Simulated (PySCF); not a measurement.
NICS in isomers of C6H9ClOSi2.

NICS = −σ at a ghost point: NICS(0) at the centroid of the ring atoms, NICS(1) 1 Å to either side along the normal of their mean plane, zz for the tensor component along that normal. Level: GIAO PBE0/pcSseg-1 (PySCF, non-relativistic, gas phase) on the GFN2-xTB geometries, one conformer each. Atom numbers follow the mapped SMILES.

Question: Order these rings by mean NICS(1)zz, lowest (most negative) first (ppm).
A. ring C6–Si7–C8 in `[CH3:1][C:2](=[O:3])[C:4]#[C:5][C@@H:6]1[SiH2:7][C@H:8]1[SiH2:9][Cl:10]`
B. ring C3–C4–C5–C6–Si7–C8 in `[SiH3:1][O:2][C:3]1=[CH:4][CH:5]=[CH:6][SiH2:7]/[C:8]1=[CH:9]/[Cl:10]`
C. ring C4–C5–C6–C7–C8 in `[SiH3:1][O:2][SiH2:3][C:4]1=[CH:5][CH:6]=[CH:7]/[C:8]1=[CH:9]\[Cl:10]`
D. ring C6–C7–C8–C9–O10 in `[CH2:1]=[CH:2][Si@H:3]([Cl:4])[SiH2:5][c:6]1[cH:7][cH:8][cH:9][o:10]1`

Answer: D (-27.7), A (-18.9), C (-4.1), B (6.7).

```csv
SMILES,ring,NICS(0),NICS(1),NICS(1)zz,HOMA,rms pucker (Å),ring atoms with four or more neighbours
C=C[Si@H](Cl)[SiH2]c1ccco1,5-membered ring with O; formal bonds all aromatic,-12.1,-10.8,-27.7,0.48,0.00,0
CC(=O)C#C[C@@H]1[SiH2][C@H]1[SiH2]Cl,3-membered ring with Si; formal bonds all single,-29.7,-8.6,-18.9,–,0.00,3
[SiH3]O[SiH2]C1=CC=C/C1=C\Cl,"5-membered carbocycle; formal bonds 2 double, 3 single",0.6,-3.8,-4.1,0.07,0.00,0
[SiH3]OC1=CC=C[SiH2]/C1=C/Cl,"6-membered ring with Si; formal bonds 2 double, 4 single",2.7,0.2,6.7,–,0.03,1
```

NICS(0) gives another order. The isotropic NICS(1) gives the same order. HOMA uses Krygowski's 1993 parameters; it is left out where a ring has a four-coordinate atom, a triple bond, no multiple bond or a kind of bond without parameters. NICS(1) and NICS(1)zz are means over the two faces.

Timing: 4 timed runs behind this (PBE0/pcSseg-1 NMR shielding; inputs of 19 atoms) took 72 s to 2.1 min of wall time each, on one thread of Arm Neoverse N1 or Arm Neoverse V1. The machines were shared with other jobs, which can slow a run.
